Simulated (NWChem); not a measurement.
```
       SMILES  formula       geometry optimised at
-  ----------  -------  --------------------------
A  [OH][ZrH3]    ZrH4O               PBE0/def2-SVP
B    [SiH3]Br   SiH3Br               PBE0/def2-SVP
C         FCC    C2H5F  B3LYP/6-31G* (spherical d)
D     [Ag][I]      AgI       PBE0-D3(BJ)/def2-TZVP
```

**Question.** Rank by static isotropic polarisability, lowest first, as NWChem gives it at PBE0/def2-SVPD; def2 core potentials past Kr.

**Answer.** C (28.6 bohr³), B (50.4 bohr³), A (54.7 bohr³), D (66.0 bohr³)
